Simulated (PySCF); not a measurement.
**(E)1-methoxy-3-methyl-1-butene (CO/C=C/C(C)C, C6H12O)**

Geometry:
```tsv
atom	x (Å)	y (Å)	z (Å)
C1	2.744	-0.155	-0.458
O2	1.969	0.905	-0.938
C3	0.643	0.852	-0.723
C4	-0.060	-0.101	-0.095
C5	-1.551	-0.041	0.080
C6	-1.931	0.004	1.561
C7	-2.236	-1.213	-0.625
H8	3.787	0.060	-0.723
H9	2.443	-1.115	-0.914
H10	2.661	-0.252	0.640
H11	0.152	1.734	-1.146
H12	0.443	-0.979	0.324
H13	-1.908	0.893	-0.390
H14	-3.023	0.065	1.692
H15	-1.584	-0.904	2.082
H16	-1.474	0.871	2.062
H17	-1.902	-2.174	-0.201
H18	-3.331	-1.163	-0.513
H19	-1.999	-1.223	-1.699
```

Method used: quadratic response CAM-B3LYP/aug-cc-pVDZ first hyperpolarisability, Taylor convention, gas phase (PySCF 2.14.0). Geometry: PBE0-D3(BJ)/def2-SVP.

Problem. Give the tensor of the second harmonic β(−2ω;ω,ω) at 1064 nm in the axes of these coordinates.

Solution. In au, Taylor convention; rows are the first index (the induced dipole):
```csv
,xx,yy,zz,xy,xz,yz
x,+178.2,+6.2,+17.5,+52.9,-49.2,+7.6
y,+55.6,+80.8,+27.1,+6.3,+6.0,+14.6
z,-51.0,+14.7,-82.9,+6.4,+16.4,+27.1
```
Norm of βᵢ = ⅓ Σⱼ (βᵢⱼⱼ + βⱼᵢⱼ + βⱼⱼᵢ): 284.0 au, hyper-Rayleigh value 111.4 au.

Cost: the PySCF run behind this (19 atoms in its input) took 66 s (wall time) on one thread of Arm Neoverse V2, with a peak memory of 1.1 GiB. The host was shared with other jobs, which can slow a run.
